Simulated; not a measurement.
Two isomers of C2H4FNOSi: A = `OC(F)=C=N[SiH3]`, B = `O[SiH]1CN=C1F`.

Program: an electronic-structure code. Geometries: PBE0-D4/def2-TZVP. ΔE: electronic, gas phase. CCSD(T)/CBS is the MP2 limit (def2-TZVPP, def2-QZVPP) plus CCSD(T) − MP2 in def2-TZVPP, frozen cores. DFT in def2-TZVPP. B3LYP here is the variant with VWN-RPA as its local correlation; programs differ in this. One conformer a species, not always the lowest.

A:

```xyz
10

O    -0.7994   -1.8498   -1.7583
C    -0.9822   -1.4081   -0.5016
F    -2.1725   -1.7111    0.0516
C    -0.1335   -0.6413    0.1410
N     0.6888    0.0125    0.7529
Si    0.9296    1.7513    0.7506
H    -0.5874   -2.7916   -1.7473
H    -0.0364    2.4584   -0.1311
H     2.3179    1.9811    0.2885
H     0.7752    2.1985    2.1538
```

B:

Z-matrix (Å, degrees):
```
Si
C 1 1.889
O 1 1.635 2 123.6
C 1 1.878 2 70.1 3 116.6
H 1 1.480 2 117.8 3 -134.6
N 2 1.495 1 89.3 3 -120.6
H 2 1.092 1 117.6 3 -7.9
H 2 1.091 1 118.8 3 125.8
H 3 0.959 1 118.7 2 42.7
F 4 1.321 1 140.9 2 179.2
```

Which isomer does CCSD(T)/CBS put lower? Give the gap. (An estimate is asked.)

The calculation gave: B, by 213.2 kJ/mol.

Give E(B) − E(A) in kJ/mol with B2PLYP, PBE0-D4, MP2/def2-TZVPP, PBE-D4, CCSD(T)/def2-TZVPP, ωB97M-V, B3LYP-D4. (An estimate is asked.)

Computed: B2PLYP -192.6, PBE0-D4 -202.2, MP2/def2-TZVPP -219.0, PBE-D4 -188.3, CCSD(T)/def2-TZVPP -206.5, ωB97M-V -206.5, B3LYP-D4 -180.1. None reverses the order clearly.

Largest T1 diagnostic: 0.014.

In def2-TZVPP, CCSD(T) changes the Hartree–Fock value by −21.0 kJ/mol (the triples alone add −0.6 kJ/mol) and MP2 changes it by −33.5 kJ/mol. From PBE to PBE0 (25 % exact exchange), in def2-TZVPP and without D4, E(B) − E(A) moves by −14.5 kJ/mol.

Wall-clock times of runs on species here (10 atoms): PBE-D4/def2-TZVPP single point (2 runs), 2 to 2.1 s each; B3LYP-D4/def2-TZVPP single point (2 runs), 3.7 to 3.9 s each; B97M-V/def2-TZVPP single point, 7.5 s; MP2/def2-QZVPP single point (2 runs), 18 to 20 s each; PBE0-D4/def2-TZVP relaxation (2 runs), 26 to 35 s each; CCSD(T)/def2-TZVPP single point (2 runs), 2.7 to 3 min each. They ran on 4 threads of Arm Neoverse V2. The hosts were shared, so the times are rough. The program was a development build.
